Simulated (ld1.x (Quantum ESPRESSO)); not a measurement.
Li (Z = 3): PAW pseudisation with PBE, non-relativistic reference atom.

The input file (ld1.x (Quantum ESPRESSO) 7.5):

```
&input
   title='Li', zed=3., rel=0, dft='PBE', iswitch=3,
   config='[He] 2s0.75 2p0.25 3d-2',
   nld=3, rlderiv=4.70, eminld=-6.0, emaxld=5.0, deld=0.02
 /
 &inputp
   pseudotype=3, lpaw=.true., tm=.true., lloc=-1, rcloc=1.75,
   nlcc=.false.,
   which_augfun='PSQ', rmatch_augfun_nc=.true.,
   file_pseudopw='Li.UPF', file_wfcaegen='ae.wfc', file_wfcncgen='nc.wfc', file_beta='beta', file_chi='chi', file_wfcusgen='us.wfc'
 /
5
1S  1  0   2.00   0.00  0.90  1.05  0.0
2S  2  0   0.75   0.00  0.90  1.05  0.0
2P  2  1   0.25   0.00  3.35  4.35  0.0
2P  2  1   0.00   1.00  3.35  4.35  0.0
3D  3  2  -2.00   0.20  2.95  4.00  0.0
 &test
   configts(1)='1s2 2s0.75 2p0.25'
 /
```

Command:

```bash
ld1.x < Li.in > Li.out
```

Resulting log (shortened: banner, matrices, multipoles, cross overlaps and the repeated all-electron block are left out):

```
Program LD1 v.7.5

     !!!!!!!!!!!!!!!!!!! WARNING !!!!!!!!!!!!!!!!!!!!!!!
     Message from routine ld1_readin:
     US requires at least two energies per channel 3D
     !!!!!!!!!!!!!!!!!!!!!!!!!!!!!!!!!!!!!!!!!!!!!!!!!!!
     --------------------------- All-electron run ----------------------------

     Li

     atomic number is  3.00
     dft =PBE   lsd =0 sic =0 latt =0  beta=0.20 tr2=1.0E-14
     Exchange-correlation= PBE
                           (   1   4   3   4   0   0   0)
     mesh =1017 r(mesh) =  99.62247 a.u. xmin = -7.00 dx = 0.01250
     1 Ry =  13.60569312 eV

     n l     nl                  e(Ry)          e(Ha)          e(eV)
     1 0     1S 1( 2.00)        -3.8398        -1.9199       -52.2426
     2 0     2S 1( 0.75)        -0.2213        -0.1107        -3.0115
     2 1     2P 1( 0.25)        -0.0900        -0.0450        -1.2249

     final scf error:  7.5E-15 reached in  18 iterations

     Etot =     -14.870099 Ry,      -7.435049 Ha,    -202.317999 eV

     Ekin =      14.772048 Ry,       7.386024 Ha,     200.983948 eV
     Encl =     -34.076606 Ry,     -17.038303 Ha,    -463.635845 eV
     Eh   =       7.990629 Ry,       3.995315 Ha,     108.718052 eV
     Exc  =      -3.556170 Ry,      -1.778085 Ha,     -48.384153 eV

     normalization and overlap integrals

     s(1S/1S) =  1.000000  <r> =   0.5817  <r2> =    0.4652  r(max) =   0.3593
     s(2S/2S) =  1.000000  <r> =   3.8966  <r2> =   18.1063  r(max) =   3.1233
     s(2P/2P) =  1.000000  <r> =   5.0127  <r2> =   31.1369  r(max) =   3.8148

     ------------------------ End of All-electron run ------------------------

     --------------------- Generating PAW atomic setup --------------------

      Generating local potential from pseudized AE potential:
      Matching radius rcloc =   1.7500

      Local pseudo, rcloc= 1.736 Estimated cut-off energy=     8.71 Ry

      Computing core charge for PAW:
      Integrated core pseudo-charge :   0.00
      Wfc-us  1S rcutus= 1.053  Estimated cut-off energy=    45.44 Ry
      Wfc-us  2S rcutus= 1.053  Estimated cut-off energy=    95.89 Ry
      Wfc-us  2P rcutus= 4.377  Estimated cut-off energy=     3.96 Ry
      Wfc-us  2P rcutus= 4.377  Estimated cut-off energy=     3.95 Ry
      Wfc-us  3D rcutus= 3.961  Estimated cut-off energy=     6.72 Ry

     Required augmentation: PSQ   radius:    4.350000

     Q pseudized with Bessel functions
     Expected ecutrho=     436.9428 due to l1=  0   l2=  2

     Estimated PAW energy =  -14.870099 Ryd

     ------------------- End of pseudopotential generation -------------------

     Computing logarithmic derivative in   4.68871
     Computing logarithmic derivative in   4.68871
     Computing the partial wave expansion
     R is outside the sphere for l=    0 j= 0.00
     R is outside the sphere for l=    0 j= 0.00
     R is outside the sphere for l=    1 j= 0.00
     R is outside the sphere for l=    1 j= 0.00
     R is outside the sphere for l=    2 j= 0.00

     ---------------------- Testing the pseudopotential ----------------------

     Li

     atomic number is  3.00   valence charge is  3.00
     dft = SLA  PW   PBX  PBC   lsd =0 sic =0 latt =0  beta=0.20 tr2=1.0E-14
     mesh =1017 r(mesh) =  99.62247 xmin = -7.00 dx = 0.01250

     n l     nl             e AE (Ry)        e PS (Ry)    De AE-PS (Ry)
     1 0     1S   1( 2.00)       -3.83976       -3.83976        0.00000
     2 0     2S   1( 0.75)       -0.22134       -0.22134        0.00000
     2 1     2P   1( 0.25)       -0.09003       -0.09003        0.00000

     eps = 2.9E-17  iter =  1

     Etot =     -14.870099 Ry,      -7.435049 Ha,    -202.317999 eV
     Etotps =   -14.870099 Ry,      -7.435049 Ha,    -202.317998 eV

     Ekin =      14.772060 Ry,       7.386030 Ha,     200.984110 eV
     Encl =     -34.076618 Ry,     -17.038309 Ha,    -463.636006 eV
     Ehrt =       7.990629 Ry,       3.995315 Ha,     108.718052 eV
     Ecxc =      -3.556170 Ry,      -1.778085 Ha,     -48.384153 eV

     ---------------------- End of pseudopotential test ----------------------
```

The ghost test of this file was not conclusive. Its overlap operator is not positive definite in a basis up to 400 Ry (lowest eigenvalue d -854.69), so the file is unfit for use: the generalised eigenproblem breaks down once the basis is large enough, and its test numbers describe a broken file.

Generation and configuration tests took about 0.75 s on one core of a shared server CPU.

Transferability test of the new file with ld1.x, input:

```
&input
   title='Li', zed=3., rel=0, dft='PBE', iswitch=2,
   config='[He] 2s0.75 2p0.25 3d-2'
 /
 &test
   file_pseudo='Li.UPF', nconf=6,
   configts(1)='1s2 2s0.75 2p0.25',
   configts(2)='1s2 2s1 2p0',
   configts(3)='1s2 2s0 2p0',
   configts(4)='1s2 2s0.5 2p0',
   configts(5)='1s1 2s1 2p0',
   configts(6)='1s2 2s0 2p1'
 /
```

```bash
ld1.x < Li.test.in > Li.test.out
```

Pseudopotential blocks of its output, shortened (energy terms left out; the distinct warnings before each block abridged to one line each):

```
     ---------------------- Testing the pseudopotential ----------------------

     n l     nl             e AE (Ry)        e PS (Ry)    De AE-PS (Ry)
     1 0     1S   1( 2.00)       -3.83976       -3.83976        0.00000
     2 0     2S   1( 0.75)       -0.22134       -0.22134        0.00000
     2 1     2P   1( 0.25)       -0.09003       -0.09003        0.00000

     eps = 4.3E-16  iter =  1

     Etot =     -14.870098 Ry,      -7.435049 Ha,    -202.317996 eV
     Etotps =   -14.870099 Ry,      -7.435049 Ha,    -202.317998 eV

     ---------------------- End of pseudopotential test ----------------------

          Warning: n=1, l=0 expected 0 nodes, found 1
     ---------------------- Testing the pseudopotential ----------------------

     n l     nl             e AE (Ry)        e PS (Ry)    De AE-PS (Ry)
     1 0     1S   1( 2.00)       -3.81092       -3.81087       -0.00004
     2 0     2S   1( 1.00)       -0.21124       -0.21124        0.00001
     2 1     2P   1( 0.00)       -0.08013       -0.08012       -0.00000

     eps = 1.8E-15  iter =  6

     Etot =     -14.902896 Ry,      -7.451448 Ha,    -202.764226 eV
     Etotps =   -14.902897 Ry,      -7.451448 Ha,    -202.764240 eV
     dEtot_ae =      -0.032797 Ry
     dEtot_ps =      -0.032798 Ry,   Delta E=       0.000001 Ry

     ---------------------- End of pseudopotential test ----------------------

          ---------------------- Testing the pseudopotential ----------------------

     n l     nl             e AE (Ry)        e PS (Ry)    De AE-PS (Ry)
     1 0     1S   1( 2.00)       -4.44001       -4.43987       -0.00013
     2 0     2S   1( 0.00)       -0.49916       -0.49914       -0.00001
     2 1     2P   1( 0.00)       -0.34904       -0.34943        0.00039

     eps = 4.4E-15  iter =  5

     Etot =     -14.513627 Ry,      -7.256813 Ha,    -197.467953 eV
     Etotps =   -14.513628 Ry,      -7.256814 Ha,    -197.467973 eV
     dEtot_ae =       0.356472 Ry
     dEtot_ps =       0.356470 Ry,   Delta E=       0.000001 Ry

     ---------------------- End of pseudopotential test ----------------------

          ---------------------- Testing the pseudopotential ----------------------

     n l     nl             e AE (Ry)        e PS (Ry)    De AE-PS (Ry)
     1 0     1S   1( 2.00)       -4.09784       -4.09775       -0.00009
     2 0     2S   1( 0.50)       -0.39268       -0.39268        0.00000
     2 1     2P   1( 0.00)       -0.24583       -0.24598        0.00015

     eps = 1.8E-15  iter =  6

     Etot =     -14.752332 Ry,      -7.376166 Ha,    -200.715703 eV
     Etotps =   -14.752330 Ry,      -7.376165 Ha,    -200.715677 eV
     dEtot_ae =       0.117766 Ry
     dEtot_ps =       0.117768 Ry,   Delta E=      -0.000002 Ry

     ---------------------- End of pseudopotential test ----------------------

          ---------------------- Testing the pseudopotential ----------------------

     n l     nl             e AE (Ry)        e PS (Ry)    De AE-PS (Ry)
     1 0     1S   1( 1.00)       -6.31887       -6.31629       -0.00258
     2 0     2S   1( 1.00)       -0.91133       -0.91153        0.00021
     2 1     2P   1( 0.00)       -0.74329       -0.73869       -0.00460

     eps = 4.6E-15  iter = 12

     Etot =      -9.875475 Ry,      -4.937738 Ha,    -134.362684 eV
     Etotps =    -9.876517 Ry,      -4.938259 Ha,    -134.376860 eV
     dEtot_ae =       4.994623 Ry
     dEtot_ps =       4.993582 Ry,   Delta E=       0.001042 Ry

     ---------------------- End of pseudopotential test ----------------------

          ---------------------- Testing the pseudopotential ----------------------

     n l     nl             e AE (Ry)        e PS (Ry)    De AE-PS (Ry)
     1 0     1S   1( 2.00)       -3.92148       -3.92197        0.00049
     2 0     2S   1( 0.00)       -0.24597       -0.24604        0.00007
     2 1     2P   1( 1.00)       -0.11492       -0.11491       -0.00001

     eps = 9.7E-15  iter = 18

     Etot =     -14.771576 Ry,      -7.385788 Ha,    -200.977529 eV
     Etotps =   -14.771556 Ry,      -7.385778 Ha,    -200.977263 eV
     dEtot_ae =       0.098523 Ry
     dEtot_ps =       0.098542 Ry,   Delta E=      -0.000020 Ry

     ---------------------- End of pseudopotential test ----------------------
```
